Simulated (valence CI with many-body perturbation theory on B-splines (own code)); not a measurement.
Energy levels of Hs CIV

Method: relativistic CI+MBPT: three valence electrons over a frozen Dirac-Fock core [He], a basis of 11 s, 11 p, 10 d, 8 f, 5 g, 2 h functions for each j, with the one-electron correlation potential Σ1 (screened to all orders), the two-electron term Σ2, the three-electron term Σ3, Breit, model QED; selected single and double excitations, second order for the rest, scaled by the run's own slope (own B-spline code, finite nucleus).

No measured spectrum was set against this ion. As an estimate, large intervals hold to a few tenths of a per cent, small ones and those within an open d or f shell to about a per cent.

Levels 46 to 90 of 195, with energies above the lowest level, (2s^2 2p1/2) J=1/2. "Leading %" is the weight of the configuration and term that name the level; weights of strongly mixed levels are sums over their largest components and can fall short, so below about 35 % the name and the second component can differ from the true leading terms, or belong to a minority configuration. In the jj column 3d3/2^4 stands for four electrons in 3d with j = 3/2. Lifetimes count E1, E2, E3, M1 and M2 decay at the calculated energies, and are blank where another channel may lead or the interval is too uncertain; long ones can be off by a factor of two.

```tsv
No.	Configuration	Term	J	E (eV)	Leading %	Leading jj	Lifetime
46	2s2p4s	⁴P°	1/2	37509	80	2s 2p1/2 4s (100 %)	737 as
47	2s2p4s	⁴P°	3/2	37545	56	2s 2p1/2 4s (99 %)	730 as
48	2s2p3s	⁴P°	5/2	37549	100	2s 2p3/2 3s (100 %)	699 as
49	2s2p4p	⁴D	1/2	37557	69	2s 2p1/2 4p1/2 (100 %)	716 as
50	2s2p4s	²P°	1/2	37563	91	2s 2p1/2 4s (100 %)	794 as
51	2s2p4p	⁴D	3/2	37594	38	2s 2p1/2 4p1/2 (100 %)	497 as
52	2s2p3s	²P°	3/2	37603	72	2s 2p3/2 3s (99 %)	375 as
53	2s2p4p	⁴P	1/2	37621	42	2s 2p1/2 4p1/2 (100 %)	733 as
54	2s2p3p	²D	5/2	37715	44	2s 2p3/2 3p1/2 (99 %)	322 as
55	2s2p3p	⁴P	3/2	37722	45	2s 2p3/2 3p1/2 (100 %)	796 as
56	2s2p3s	²P°	1/2	37724	89	2s 2p3/2 3s (100 %)	289 as
57	2s2p3s	²P°	3/2	37743	83	2s 2p3/2 3s (100 %)	498 as
58	2s2p3p	²P	1/2	37874	45	2s 2p3/2 3p1/2 (98 %)	261 as
59	2s2p3p	²D	3/2	37874	60	2s 2p3/2 3p1/2 (99 %)	365 as
60	2p²3s	⁴P	3/2	38060	88	2p1/2 2p3/2 3s (100 %)	593 as
61	2p²3s	²D	5/2	38071	66	2p1/2 2p3/2 3s (99 %)	548 as
62	2p²3s	²P	1/2	38072	30	2p1/2^2 4s (52 %)	605 as
63	2p²3s	²P	1/2	38084	35	2p1/2 2p3/2 3s (52 %)	377 as
64	2p²3s	²D	3/2	38086	63	2p1/2 2p3/2 3s (99 %)	342 as
65	2p²4p	²P°	1/2	38121	48	2p1/2^2 4p1/2 (98 %)	377 as
66	2p²3p	⁴P°	1/2	38157	50	2p1/2 2p3/2 3p1/2 (100 %)	187 as
67	2p²3p	⁴D°	3/2	38160	52	2p1/2 2p3/2 3p1/2 (100 %)	186 as
68	2p²3p	²F°	5/2	38164	51	2p1/2 2p3/2 3p1/2 (100 %)	186 as
69	2p²3p	²P°	3/2	38282	44	2p1/2 2p3/2 3p1/2 (99 %)	186 as
70	2s²4p	²P°	3/2	38395	98	2s^2 4p3/2 (98 %)	4.13 fs
71	2s²4d	²D	3/2	38428	98	2s^2 4d3/2 (98 %)	242 as
72	2s²4d	²D	5/2	38681	98	2s^2 4d5/2 (98 %)	302 as
73	2s²4f	²F°	5/2	38696	98	2s^2 4f5/2 (98 %)	559 as
74	2s2p4p	⁴P	3/2	38708	31	2s 2p1/2 4p3/2 (100 %)	1.91 fs
75	2s2p4d	⁴F°	3/2	38736	56	2s 2p1/2 4d3/2 (100 %)	482 as
76	2s2p4p	²D	5/2	38747	44	2s 2p1/2 4p3/2 (99 %)	3.82 fs
77	2s2p4p	²D	3/2	38749	40	2s 2p1/2 4p3/2 (100 %)	1.10 fs
78	2s2p4p	²P	1/2	38750	45	2s 2p1/2 4p3/2 (100 %)	808 as
79	2s2p4d	²F°	5/2	38773	39	2s 2p1/2 4d3/2 (100 %)	944 as
80	2s2p4d	²D°	3/2	38780	29	2s 2p1/2 4d3/2 (100 %)	239 as
81	2s2p4d	⁴D°	1/2	38784	51	2s 2p1/2 4d3/2 (100 %)	196 as
82	2s²4f	²F°	7/2	38812	98	2s^2 4f7/2 (98 %)	599 as
83	2s2p4d	⁴D°	5/2	38991	28	2s 2p1/2 4d5/2 (100 %)	304 as
84	2s2p4f	⁴G	5/2	39002	42	2s 2p1/2 4f5/2 (100 %)	563 as
85	2s2p4d	²F°	7/2	39028	44	2s 2p1/2 4d5/2 (100 %)	309 as
86	2s2p4d	²F°	5/2	39034	36	2s 2p1/2 4d5/2 (100 %)	302 as
87	2s2p4d	²P°	3/2	39037	40	2s 2p1/2 4d5/2 (100 %)	299 as
88	2s2p4f	²G	7/2	39041	42	2s 2p1/2 4f5/2 (100 %)	574 as
89	2s2p4f	⁴G	5/2	39043	32	2s 2p1/2 4f5/2 (100 %)	559 as
90	2s2p4f	⁴F	3/2	39044	45	2s 2p1/2 4f5/2 (100 %)	549 as
```

Cost: the run behind this needed 88 s on one thread of Arm Neoverse V1. The host was shared with other jobs, which can slow a run.
